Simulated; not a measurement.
The gradient vanishes at this geometry of Ge2H4O.

```xyz
7

Ge    -0.4519     0.3935    -0.1866
O     -1.8734    -0.7023    -0.0413
Ge     1.6756    -0.3055     0.5761
H     -1.0516     1.8328     0.0373
H     -2.6978    -0.1992     0.0765
H      2.5380     0.6686    -0.3141
H      1.8612    -1.6881    -0.1479
```
Charge 0, spin multiplicity 1.

Q: Is this stationary point a minimum or a saddle point for PBE/def2-TZVP, restricted? Give the evidence from the Hessian.

A: Minimum. Vibrational wavenumbers (cm⁻¹): 106, 183, 244, 251, 416, 474, 532, 663, 704, 834, 908, 1945 (the lowest ones). Another start of this set ends 39.61 kJ/mol lower at this level (bonds 1 Ge–Ge, 3 Ge–H, 1 Ge–O, 1 H–O; Cs).
